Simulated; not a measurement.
Results of a calculation; reference values are marked as such.
Species: Ac48+. Configuration: [Kr] 4d5.

Level of theory: scalar-relativistic Kohn-Sham, SCAN, spin-polarised, spherical densities, finite nucleus; open shells are filled with parallel spins first (spin-orbit coupling, left out, can overturn this in heavy ions); meta-GGA in the generalised Kohn-Sham scheme; Fermi nuclear charge, rms radius 5.6697 fm (a radial shooting solver on a logarithmic mesh with Libxc functionals).

Energy parts (eV):
total: -655609.58
kinetic: 767062.64
electron-nucleus: -1549390.37
Hartree: 136242.49
exchange-correlation: -9524.34

Orbitals (lengths in bohr, moments of r in powers of bohr; <r^-3> diverges for s and p1/2):
1s up: occ. 1; eigenvalue (eV) -109478.2; <r^4> 2.336e-07; <r^2> 0.0002873
1s down: occ. 1; eigenvalue (eV) -109477.7; <r^4> 2.336e-07; <r^2> 0.0002873
2s up: occ. 1; eigenvalue (eV) -22179.16; <r^4> 0.00003238; <r^2> 0.004304
2s down: occ. 1; eigenvalue (eV) -22173.50; <r^4> 0.00003238; <r^2> 0.004304
2p up: occ. 3; eigenvalue (eV) -19009.65; <r^4> 0.00002857; <r^2> 0.003786; <r^-3> 41350
2p down: occ. 3; eigenvalue (eV) -19003.97; <r^4> 0.00002857; <r^2> 0.003786; <r^-3> 41360
3s up: occ. 1; eigenvalue (eV) -7260.567; <r^4> 0.001095; <r^2> 0.02703
3s down: occ. 1; eigenvalue (eV) -7256.793; <r^4> 0.001091; <r^2> 0.02700
3p up: occ. 3; eigenvalue (eV) -6363.312; <r^4> 0.001256; <r^2> 0.02846; <r^-3> 10180
3p down: occ. 3; eigenvalue (eV) -6358.857; <r^4> 0.001250; <r^2> 0.02841; <r^-3> 10180
3d up: occ. 5; eigenvalue (eV) -5561.658; <r^4> 0.0009461; <r^2> 0.02348; <r^-3> 1163
3d down: occ. 5; eigenvalue (eV) -5554.946; <r^4> 0.0009424; <r^2> 0.02346; <r^-3> 1162
4s up: occ. 1; eigenvalue (eV) -3290.875; <r^4> 0.01666; <r^2> 0.1095
4s down: occ. 1; eigenvalue (eV) -3267.063; <r^4> 0.01676; <r^2> 0.1098
4p up: occ. 3; eigenvalue (eV) -2963.513; <r^4> 0.02033; <r^2> 0.1203; <r^-3> 3298
4p down: occ. 3; eigenvalue (eV) -2940.382; <r^4> 0.02048; <r^2> 0.1206; <r^-3> 3284
4d up: occ. 5; eigenvalue (eV) -2643.309; <r^4> 0.02114; <r^2> 0.1205; <r^-3> 370.1

The highest occupied level is 4d up at -2643.3 eV. The electron density at the nucleus is 5.308e+06 e/bohr^3 (large components only). The density falls to 0.001 e/bohr^3 at r = 0.89 bohr.

Empty levels of this run are not shown, since the potential may be unsettled where no density lies.

Run time: the calculation behind this took 0.16 s of wall time on one thread (processor not recorded).
